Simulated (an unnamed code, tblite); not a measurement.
Cost and result up the ladder for SiCl(NHMe)3 (C3H12ClN3Si) (20 atoms). Total charge 0; singlet. Geometry: r2SCAN-D4/def2-SVP.

```xyz
20

Si    0.026    0.017    0.011
Cl    1.406    0.220    1.602
N     0.150   -1.582   -0.587
C     1.356   -2.374   -0.722
H    -0.718   -2.107   -0.651
H     1.443   -2.835   -1.723
H     2.238   -1.731   -0.578
H     1.427   -3.183    0.030
N     0.423    1.175   -1.189
C     0.873    2.532   -0.946
H     0.677    0.802   -2.099
H     0.442    3.242   -1.676
H     0.548    2.857    0.055
H     1.974    2.642   -0.975
N    -1.554    0.302    0.611
C    -2.066   -0.163    1.886
H    -2.038    1.110    0.229
H    -3.134   -0.437    1.819
H    -1.517   -1.066    2.198
H    -1.955    0.578    2.703
```

The unnamed code on 4 threads of Intel Xeon on a shared host; xTB runs through tblite. Times are rough, summed over both states, and most runs start from the orbitals of an earlier one. PBE0-D4/def2-TZVP serves as the yardstick here, not as an exact answer. The other state is a doublet.

The xTB rows come from tblite. HOMO above LUMO, or a gap near zero within one spin, warns that the state may not be the lowest or that an electron is smeared out.

Raw xTB energies of ions are shifted by several eV.

```json
{"level": "GFN1-xTB", "functions": "66", "vertical IE (eV)": "12.95", "difference from PBE0-D4/def2-TZVP (eV)": "4.41", "remarks": "–"}
{"level": "PBE-D4/def2-TZVP", "functions": "332", "vertical IE (eV)": "7.98", "difference from PBE0-D4/def2-TZVP (eV)": "-0.56", "remarks": "gap within one spin near zero (+1 doublet)"}
{"level": "PBE0-D4/def2-TZVP (with forces)", "functions": "332", "vertical IE (eV)": "8.54", "difference from PBE0-D4/def2-TZVP (eV)": "0.00", "remarks": "–"}
{"level": "GFN2-xTB", "functions": "54", "vertical IE (eV)": "12.47", "difference from PBE0-D4/def2-TZVP (eV)": "3.93", "remarks": "–"}
```

**Question.** Estimate how long each takes.

**Answer.** PBE-D4/def2-TZVP 13 s; PBE0-D4/def2-TZVP (with forces) 56 s. On shared hardware such times vary by a factor of up to 3.

Wall times with 20 atoms in the input: PBE-D4/def2-TZVP single point in the unnamed code (2 runs), 4.3 to 9 s each on 4 threads; PBE0-D4/def2-TZVP single point in the unnamed code (2 runs), 15 to 42 s each on 4 threads. They ran on Intel Xeon at 2.7 GHz. Each time covers all that its run computed. The machines were shared, so the times are rough. The unnamed code was a development build.
